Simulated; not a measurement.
All-electron atom: Fm IV in [Rn] 5f11. Method: Dirac Kohn-Sham, PBE, spin-unpolarised, spherical densities, point nucleus; open shells are shared between the two j in proportion to 2j + 1; speed of light set to 171.295 atomic units (1.25 times the physical value, a model run); computed with a radial shooting solver on a logarithmic mesh with Libxc functionals.

Unscreened Slater integrals over Kohn-Sham orbitals (cm^-1). Large and small components are both included. Empty in this configuration: 6d3/2.

F0(5f7/2,5f7/2): 191940
F2(5f7/2,5f7/2): 95436
F4(5f7/2,5f7/2): 62425
F6(5f7/2,5f7/2): 45888
F0(5f7/2,5f5/2): 193620
F2(5f7/2,5f5/2): 96316
F4(5f7/2,5f5/2): 63029
G2(5f7/2,5f5/2): 96217
G4(5f7/2,5f5/2): 62974
G6(5f7/2,5f5/2): 46304
F0(5f7/2,6p3/2): 140600
F2(5f7/2,6p3/2): 57961
G2(5f7/2,6p3/2): 33391
G4(5f7/2,6p3/2): 25272
F0(5f7/2,6p1/2): 150910
G4(5f7/2,6p1/2): 31617
F0(5f7/2,6d3/2): 108560
F2(5f7/2,6d3/2): 34369
G3(5f7/2,6d3/2): 13592
G5(5f7/2,6d3/2): 10385
F0(5f5/2,5f5/2): 195340
F2(5f5/2,5f5/2): 97252
F4(5f5/2,5f5/2): 63678
F0(5f5/2,6p3/2): 141180
F2(5f5/2,6p3/2): 57471
G2(5f5/2,6p3/2): 32260
G4(5f5/2,6p3/2): 24549
F0(5f5/2,6p1/2): 151630
G2(5f5/2,6p1/2): 41434
F0(5f5/2,6d3/2): 108820
F2(5f5/2,6d3/2): 33832
G1(5f5/2,6d3/2): 16489
G3(5f5/2,6d3/2): 13003
F0(6p3/2,6p3/2): 121200
F2(6p3/2,6p3/2): 66530
F0(6p3/2,6p1/2): 126560
G2(6p3/2,6p1/2): 67467
F0(6p3/2,6d3/2): 100040
F2(6p3/2,6d3/2): 50053
G1(6p3/2,6d3/2): 58502
G3(6p3/2,6d3/2): 36574
F0(6p1/2,6p1/2): 133030
F0(6p1/2,6d3/2): 102580
G1(6p1/2,6d3/2): 51273
F0(6d3/2,6d3/2): 87968
F2(6d3/2,6d3/2): 47234

Cost: the calculation behind this took 0.23 s of wall time on one thread (processor not recorded).
